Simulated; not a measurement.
C₂H₈FGaSn, SMILES `C[CH]([GaH2])[SnH2][F]`. Charge 0, multiplicity 1. Sn takes the def2 core potential.

```xyz
13

C     1.004   -1.214   -0.019
C    -0.266   -0.387   -0.236
Ga   -1.615   -0.509    1.194
Sn    0.241    1.650   -0.659
F     1.686    1.481   -1.935
H     1.514   -0.934    0.907
H     1.722   -1.094   -0.835
H     0.774   -2.281    0.060
H    -0.777   -0.680   -1.163
H    -1.264   -1.258    2.529
H    -3.015    0.177    0.990
H     0.951    2.498    0.644
H    -0.954    2.550   -1.477
```

Q: List the harmonic frequencies (cm⁻¹, unscaled) at PBE0-D4/def2-TZVP. (Estimate.)

A: The calculation gave: 24, 84, 98, 131, 182, 207, 222, 378, 433, 477, 522, 591, 603, 639, 649, 695, 751, 936, 967, 1048, 1088, 1254, 1414, 1487, 1502, 1938, 1951, 1959, 1965, 3037, 3038, 3102, 3110.

Q: Is this a minimum?

A: Yes, all 33 modes are real.

Q: Give the ideal-gas thermochemistry at 298.15 K and 1 bar (rigid rotor, harmonic oscillator; point group C1, symmetry number 1).

A: Zero-point energy 218.2 kJ/mol; H(298) − E = 245.9 kJ/mol; entropy 421.2 J/(mol·K), of which translation 177.2, rotation 123.9, vibration 120.2; G(298) − E = 120.3 kJ/mol. Modes under 100 cm⁻¹ are hindered rotations or soft bends, so the harmonic entropy is rough.

Q: And at 400, 500, 600, 800 and 1000 K?

A: 
```csv
T (K),H − E (kJ/mol),S (J/mol/K),G − E (kJ/mol)
400,261.8,466.9,75.1
500,279.7,506.7,26.4
600,299.3,542.4,-26.1
800,342.9,604.9,-141.0
1000,390.7,658.1,-267.5
```

Wall times of runs on this molecule (13 atoms): PBE0-D4/def2-TZVP relaxation, 2 min; PBE0-D4/def2-TZVP vibrational analysis, 5.1 min. They ran on 4 threads of Intel Xeon Platinum 8375C. The hosts were shared with other jobs. The program was a development build.
